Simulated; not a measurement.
Cartesian coordinates in Å:
```
C -0.538 -3.964 0.811
C -0.113 -2.601 1.342
N 0.125 -1.605 0.319
C 1.303 -1.860 -0.478
Hf -1.038 0.038 -0.053
O -2.187 0.216 1.508
O -2.033 -0.062 -1.722
N 0.273 1.590 -0.299
C 1.379 1.762 0.614
C 0.212 2.598 -1.337
C -0.165 3.989 -0.846
H -0.720 -4.658 1.636
H -1.458 -3.878 0.227
H 0.228 -4.407 0.171
H -0.889 -2.226 2.017
H 0.796 -2.725 1.954
H 1.498 -1.021 -1.155
H 1.218 -2.762 -1.100
H 2.196 -1.980 0.154
H -2.615 0.721 2.191
H -2.425 -0.537 -2.448
H 1.298 2.670 1.227
H 1.444 0.914 1.303
H 2.338 1.815 0.075
H -0.518 2.278 -2.088
H 1.184 2.653 -1.854
H -1.143 3.973 -0.357
H -0.212 4.692 -1.682
H 0.563 4.378 -0.130
```

Charge 0, multiplicity 1. Hf takes the def2 core potential.

Task: List the B3LYP/def2-TZVPP orbital energies in eV. (Best estimate.)

Result: Computed: Occupied: -519.79, -519.79, -388.49, -388.49, -277.20, -277.20, -277.14, -277.14, -276.29, -276.29, -66.42, -35.32, -35.13, -34.96, -25.88, -25.62, -23.86, -23.77, -20.10, -20.07, -17.95, -17.91, -15.55, -15.52, -13.42, -13.00, -12.73, -12.68, -12.49, -12.34, -11.60, -11.57, -10.83, -10.75, -10.62, -10.50, -9.87, -9.83, -9.33, -9.32, -9.13, -8.90, -8.87, -8.33, -8.18, -8.05, -6.03, -5.60. Lowest empty: -0.10, 0.37, 0.86, 1.05, 1.11, 1.18, 1.28, 1.50.

B3LYP here is the variant with VWN-RPA as its local correlation; programs differ in this.
